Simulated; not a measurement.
The numbers below are computed, except where a source is named.
Mn V, 21 electrons, occupied as [Ar] 3d3. Code: a radial shooting solver on a logarithmic mesh with Libxc functionals. Model: non-relativistic Kohn-Sham, SCAN, spin-polarised, spherical densities, point nucleus; open shells are filled with parallel spins first; meta-GGA in the generalised Kohn-Sham scheme.

X-ray form factor f0, the Fourier transform of the density (f0(0) = 21):

sin(theta)/lambda (1/angstrom),f0 (electrons)
0.05,20.800
0.1,20.220
0.15,19.318
0.2,18.178
0.25,16.893
0.3,15.552
0.4,12.986
0.5,10.856
0.6,9.262
0.8,7.353
1,6.331
1.25,5.374
1.5,4.465
2,2.937

The run behind this took 0.11 s of wall time on one thread of Arm Neoverse V2. The host was shared, so the time is rough.
